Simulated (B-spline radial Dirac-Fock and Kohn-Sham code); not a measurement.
# Subshell photoionisation cross sections of Rf⁺ against photon energy

System: Rf⁺, [Rn] 5f14 6d1 7s2 (predicted ground configuration).

Input file task.json (cfg lists n, l and occupation; rrms is the nuclear radius in fm):

```json
{"items": [{
  "Z": 104,
  "q": 1,
  "cfg": [[1, 0, 2], [2, 0, 2], [2, 1, 6], [3, 0, 2], [3, 1, 6], [3, 2, 10], [4, 0, 2], [4, 1, 6], [4, 2, 10], [4, 3, 14], [5, 0, 2], [5, 1, 6], [5, 2, 10], [5, 3, 14], [6, 0, 2], [6, 1, 6], [6, 2, 1], [7, 0, 2]],
  "A": 267,
  "rrms": 5.9532,
  "do": ["binding", "quiet", "photo", "scan"],
  "hv": [21.22, 32.3, 50.9, 68.2, 100, 800, 1010.0, 2000, 2984.4, 3970.0, 4000, 30000, 39400.0, 59318.2, 79100.0, 158000.0]
}]}
```

Run with: `python xray_run.py task.json out`

The computed values come from a radial finite-basis atomic code: the independent-particle Dirac-Slater model, thresholds from Dirac-Fock. Values are in kb; a dash marks an energy below the computed threshold. Values for outer subshells far above threshold carry numerical ripple of a few per cent.

| hν (eV) | 1s | 5s | 6s | 6d5/2 | 7s |
| --- | --- | --- | --- | --- | --- |
| 21.22 | – | – | – | 3590 | 1220 |
| 50.9 | – | – | – | 332 | 91.8 |
| 68.2 | – | – | – | 123 | 46.8 |
| 100 | – | – | 295 | 33.7 | 20.9 |
| 800 | – | 25.4 | 6.83 | 1.12 | 0.888 |
| 1010 | – | 19.1 | 4.94 | 0.883 | 0.653 |
| 2000 | – | 7.86 | 1.83 | 0.325 | 0.234 |
| 2984.4 | – | 4.27 | 0.952 | 0.156 | 0.119 |
| 3970 | – | 2.72 | 0.601 | 0.0849 | 0.0744 |
| 4000 | – | 2.69 | 0.594 | 0.0835 | 0.0736 |
| 30000 | – | 0.0744 | 0.0158 | 0.000287 | 0.00199 |
| 39400 | – | 0.0429 | 0.00908 | 0.000113 | 0.00115 |
| 59318.2 | – | 0.0180 | 0.00379 | 2.65e-05 | 0.000479 |
| 79100 | – | 0.00952 | 0.00201 | 9.32e-06 | 0.000254 |
| 158000 | 0.881 | 0.00196 | 0.000414 | 7.41e-07 | 5.22e-05 |

At 158000 eV the multipoles beyond E1 give 6.5 % of 1s, 16.4 % of 5s, 16.4 % of 6s, 66.6 % of 6d5/2, 16.4 % of 7s.
